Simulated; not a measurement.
Mt, 109 electrons, occupied as [Rn] 5f14 6d7 7s2 (a chosen configuration; the ground configuration is not known). Method: Dirac Kohn-Sham, revPBE, spin-unpolarised, spherical densities, finite nucleus; open shells fill j = l - 1/2 first; Fermi nuclear charge, rms radius 6.02 fm (estimated from 0.836 A^(1/3) + 0.57 fm); computed with a radial shooting solver on a logarithmic mesh with Libxc functionals.

Radial electron density D(r) = 4 pi r^2 rho(r):

r (bohr),D(r) (e/bohr)
0.001178,73.20
0.001382,85.40
0.001609,98.09
0.001888,112.4
0.002216,127.4
0.002579,141.8
0.003027,156.5
0.003524,169.3
0.004135,180.5
0.004814,188.2
0.005649,192.3
0.006577,192.0
0.007718,187.5
0.009057,179.7
0.01054,171.2
0.01237,164.2
0.0144,162.2
0.0169,167.4
0.01968,179.4
0.02309,196.6
0.02688,211.8
0.03155,219.6
0.03702,214.7
0.0431,200.7
0.05058,185.5
0.05888,181.7
0.0691,194.2
0.08044,213.2
0.0944,222.0
0.1099,207.5
0.129,176.0
0.1513,153.4
0.1762,155.7
0.2068,169.9
0.2407,167.5
0.2825,136.4
0.3288,97.34
0.3859,72.27
0.4492,67.98
0.5272,68.83
0.6186,62.24
0.7202,49.79
0.8452,36.60
0.9839,26.98
1.155,19.54
1.344,14.13
1.577,9.827
1.836,6.893
2.155,4.702
2.529,3.091
2.944,1.928
3.455,1.043
4.022,0.5085
4.72,0.2049
5.495,0.07381
6.448,0.02065
7.507,0.004892
8.809,0.0008168

D(r) has 5 maxima, at r = 0.00602, 0.0323, 0.0929, 0.220, 0.507 bohr, and minima at 0.0141, 0.0566, 0.160, 0.439 bohr, inside which lie 2.22, 10.59, 30.27, 63.66 electrons.

Cost: the calculation behind this took 0.22 s on one thread (processor not recorded).
